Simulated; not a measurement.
Harmonic frequencies (cm⁻¹) at PBE0-D4/def2-TZVP from the program: 123, 175, 246, 303, 344, 504, 574, 645, 970, 1059, 1136, 1163, 1180, 1209, 1284, 1345, 1392, 1449, 1481, 1482, 1508, 3003, 3018, 3090, 3153, 3813, 3856.

Each molecule was computed in one conformer, which needn't be the lowest.

(1) Which molecule is it?
A. `BC(=C)NCF`
B. `COC(O)O`
C. `BC(C)=N`
D. `[AlH2][NH][SiH2]CCl`

Results:

(1) B.

Wall-clock times of runs on species here: PBE0-D4/def2-TZVP vibrational analysis (4 runs), 1.9 to 3.8 min each. They ran on 2 to 4 threads of Arm Neoverse V1 or Intel Xeon Platinum 8488C. Shared hosts; development build.
